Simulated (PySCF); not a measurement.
Isomers of C6H9FO2.

All values: wB97X-D/def2-SVPD (PySCF) at PBE0-D3(BJ)/def2-SVP geometries, gas phase, one conformer each. Core orbitals are frozen in the response; Δα² is half the sum of the squared differences of the principal polarisabilities.

(1) Rank by mean static polarisability, lowest first.
A. `[CH3:1][C@@H:2]1[O:3][CH2:4][CH2:5][C:6](=[O:7])[C@@H:8]1[F:9]` with C1–C2–O3–C4 177°, C2–O3–C4–C5 62°, O3–C4–C5–C6 -56°, C4–C5–C6–O7 -119°
B. `[CH3:1][O:2][C@@H:3]1[CH:4]=[CH:5][O:6][CH2:7][C@@H:8]1[F:9]` with C1–O2–C3–C4 -150°, O2–C3–C4–C5 -102°, C4–C5–O6–C7 12°, C5–O6–C7–C8 -44°, O6–C7–C8–F9 -175°
C. `[F:1][C@@:2]1([CH:3]2[CH2:4][CH2:5]2)[CH2:6][O:7][CH2:8][O:9]1` with F1–C2–C3–C4 37°, C2–C3–C4–C5 -110°, F1–C2–C6–O7 109°, C2–C6–O7–C8 -16°, C6–O7–C8–O9 33°
D. `[CH2:1]=[C:2]([O:3][C@H:4]([CH3:5])[F:6])[C:7]([CH3:8])=[O:9]` with C1–C2–O3–C4 -15°, C2–O3–C4–C5 -169°, C1–C2–C7–C8 -179°

(2) Rank by HOMO–LUMO gap, highest first.
A. `[CH3:1][O:2][C@@:3]1([F:4])[CH:5]=[CH:6][O:7][CH2:8][CH2:9]1` with C1–O2–C3–F4 62°, O2–C3–C5–C6 141°, C5–C6–O7–C8 11°, C6–O7–C8–C9 -43°, O7–C8–C9–C3 60°
B. `C[C@@H]1O[C@H](F)C12COC2`
C. `[CH2:1]=[C:2]([O:3][C@H:4]([CH3:5])[F:6])[C:7]([CH3:8])=[O:9]` with C1–C2–O3–C4 -15°, C2–O3–C4–C5 -169°, C1–C2–C7–C8 -179°
D. `[CH3:1][CH2:2][O:3][C:4]1=[C:5]([F:6])[CH2:7][O:8][CH2:9]1` with C1–C2–O3–C4 178°, C2–O3–C4–C5 0°
E. `[F:1][C@@:2]1([CH:3]2[CH2:4][CH2:5]2)[CH2:6][O:7][CH2:8][O:9]1` with F1–C2–C3–C4 37°, C2–C3–C4–C5 -110°, F1–C2–C6–O7 109°, C2–C6–O7–C8 -16°, C6–O7–C8–O9 33°
F. `[CH3:1][C@@H:2]1[O:3][CH2:4][CH2:5][C:6](=[O:7])[C@@H:8]1[F:9]` with C1–C2–O3–C4 177°, C2–O3–C4–C5 62°, O3–C4–C5–C6 -56°, C4–C5–C6–O7 -119°

(3) Rank by dipole moment, lowest first.
A. `[CH3:1][C@@H:2]1[O:3][CH2:4][CH2:5][C:6](=[O:7])[C@@H:8]1[F:9]` with C1–C2–O3–C4 177°, C2–O3–C4–C5 62°, O3–C4–C5–C6 -56°, C4–C5–C6–O7 -119°
B. `[CH3:1][C@@H:2]1[O:3][CH2:4][CH2:5][C:6](=[O:7])[C@H:8]1[F:9]` with C1–C2–O3–C4 174°, C2–O3–C4–C5 63°, O3–C4–C5–C6 -54°, C4–C5–C6–O7 -128°
C. `[CH3:1][O:2][C@@H:3]1[CH:4]=[CH:5][O:6][CH2:7][C@H:8]1[F:9]` with C1–O2–C3–C4 -166°, O2–C3–C4–C5 -136°, C4–C5–O6–C7 -12°, C5–O6–C7–C8 43°, O6–C7–C8–F9 178°
D. `[F:1][C@@:2]1([CH:3]2[CH2:4][CH2:5]2)[CH2:6][O:7][CH2:8][O:9]1` with F1–C2–C3–C4 37°, C2–C3–C4–C5 -110°, F1–C2–C6–O7 109°, C2–C6–O7–C8 -16°, C6–O7–C8–O9 33°
E. `[CH2:1]=[C:2]([O:3][C@H:4]([CH3:5])[F:6])[C:7]([CH3:8])=[O:9]` with C1–C2–O3–C4 -15°, C2–O3–C4–C5 -169°, C1–C2–C7–C8 -179°
F. `[CH3:1][CH2:2][O:3][C:4]1=[C:5]([F:6])[CH2:7][O:8][CH2:9]1` with C1–C2–O3–C4 178°, C2–O3–C4–C5 0°

Answers

(1) C (11.00 Å³), A (11.27 Å³), B (11.57 Å³), D (12.04 Å³).

(2) E (12.15 eV), B (11.73 eV), A (10.84 eV), D (10.39 eV), F (10.19 eV), C (9.46 eV).

(3) C (0.63 D), D (1.16 D), F (1.73 D), A (1.98 D), B (3.35 D), E (3.57 D).

All values together:

```tsv
SMILES	μ (D)	HOMO (eV)	LUMO (eV)	α (Å³)	Δα (Å³)	ΔSCF removal energy (eV)
C[C@@H]1OCCC(=O)[C@H]1F	3.35	-9.47	0.88	11.30	2.78	9.74
CO[C@@]1(F)C=COCC1	1.91	-8.75	2.09	11.49	3.73	8.98
CO[C@@H]1C=COC[C@H]1F	0.63	-8.65	2.10	11.58	3.86	8.87
C[C@@H]1O[C@H](F)C12COC2	1.90	-9.57	2.16	10.92	0.96	9.95
F[C@@]1(C2CC2)COCO1	1.16	-9.81	2.34	11.00	2.78	10.15
C=C(O[C@H](C)F)C(C)=O	3.57	-9.29	0.17	12.04	4.59	9.48
C=C[C@@]1(F)COCCO1	2.02	-9.34	1.48	11.53	3.11	9.54
CCOC1=C(F)COC1	1.73	-8.19	2.20	11.73	4.58	8.41
C[C@@H]1O[C@@H](F)C12COC2	2.22	-9.57	2.13	10.93	1.09	9.95
CO[C@@H]1C=COC[C@@H]1F	1.23	-8.76	2.06	11.57	3.51	8.98
C[C@@H]1OCCC(=O)[C@@H]1F	1.98	-9.48	0.70	11.27	2.53	9.76
```

Conformers: `[CH3:1][C@@H:2]1[O:3][CH2:4][CH2:5][C:6](=[O:7])[C@H:8]1[F:9]` with C1–C2–O3–C4 174°, C2–O3–C4–C5 63°, O3–C4–C5–C6 -54°, C4–C5–C6–O7 -128°; `[CH3:1][O:2][C@@:3]1([F:4])[CH:5]=[CH:6][O:7][CH2:8][CH2:9]1` with C1–O2–C3–F4 62°, O2–C3–C5–C6 141°, C5–C6–O7–C8 11°, C6–O7–C8–C9 -43°, O7–C8–C9–C3 60°; `[CH3:1][O:2][C@@H:3]1[CH:4]=[CH:5][O:6][CH2:7][C@H:8]1[F:9]` with C1–O2–C3–C4 -166°, O2–C3–C4–C5 -136°, C4–C5–O6–C7 -12°, C5–O6–C7–C8 43°, O6–C7–C8–F9 178°; `[F:1][C@@:2]1([CH:3]2[CH2:4][CH2:5]2)[CH2:6][O:7][CH2:8][O:9]1` with F1–C2–C3–C4 37°, C2–C3–C4–C5 -110°, F1–C2–C6–O7 109°, C2–C6–O7–C8 -16°, C6–O7–C8–O9 33°; `[CH2:1]=[C:2]([O:3][C@H:4]([CH3:5])[F:6])[C:7]([CH3:8])=[O:9]` with C1–C2–O3–C4 -15°, C2–O3–C4–C5 -169°, C1–C2–C7–C8 -179°; `[CH2:1]=[CH:2][C@@:3]1([F:4])[CH2:5][O:6][CH2:7][CH2:8][O:9]1` with C1–C2–C3–F4 134°, C2–C3–C5–O6 175°, C3–C5–O6–C7 -56°, C5–O6–C7–C8 59°, O6–C7–C8–O9 -57°; `[CH3:1][CH2:2][O:3][C:4]1=[C:5]([F:6])[CH2:7][O:8][CH2:9]1` with C1–C2–O3–C4 178°, C2–O3–C4–C5 0°; `[CH3:1][O:2][C@@H:3]1[CH:4]=[CH:5][O:6][CH2:7][C@@H:8]1[F:9]` with C1–O2–C3–C4 -150°, O2–C3–C4–C5 -102°, C4–C5–O6–C7 12°, C5–O6–C7–C8 -44°, O6–C7–C8–F9 -175°; `[CH3:1][C@@H:2]1[O:3][CH2:4][CH2:5][C:6](=[O:7])[C@@H:8]1[F:9]` with C1–C2–O3–C4 177°, C2–O3–C4–C5 62°, O3–C4–C5–C6 -56°, C4–C5–C6–O7 -119°.

By how much does the ΔSCF value exceed −ε(HOMO) over the species that have both?

By 0.19 to 0.38 eV, 0.26 eV on average, over 11 species.

Time and hardware: 11 timed runs behind this (TDDFT wB97X-D/def2-SVPD; inputs of 18 atoms) took 98 s to 18 min of wall time each (median 10 min), on one thread of various Arm Neoverse and Intel Xeon processors. The hosts were shared with other jobs.
